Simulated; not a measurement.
Results of a calculation; reference values are marked as such.
N+, configuration [He] 2s1 2p3 (not the ground configuration). Code: a radial shooting solver on a logarithmic mesh with Libxc functionals. Model: scalar-relativistic Kohn-Sham, SCAN, spin-polarised, spherical densities, finite nucleus; open shells are filled with parallel spins first; meta-GGA in the generalised Kohn-Sham scheme; Fermi nuclear charge, rms radius 2.5582 fm.

Unscreened Slater integrals over Kohn-Sham orbitals (eV). They are taken over the spin-up orbitals.

| integral | value |
|---|---|
| F0(2p,2p) | 20.220 |
| F2(2p,2p) | 9.3121 |
| F0(2p,2s) | 20.160 |
| G1(2p,2s) | 12.399 |
| F0(2p,1s) | 28.574 |
| G1(2p,1s) | 3.0983 |
| F0(2s,2s) | 20.240 |
| F0(2s,1s) | 28.574 |
| G0(2s,1s) | 2.2035 |
| F0(1s,1s) | 111.68 |

Derived for the open shells (J is the average intra-shell exchange parameter used in DFT+U). 2p: J = F2/5 = 1.862 eV.

The calculation behind this took 0.11 s (wall time) on one thread (processor not recorded).
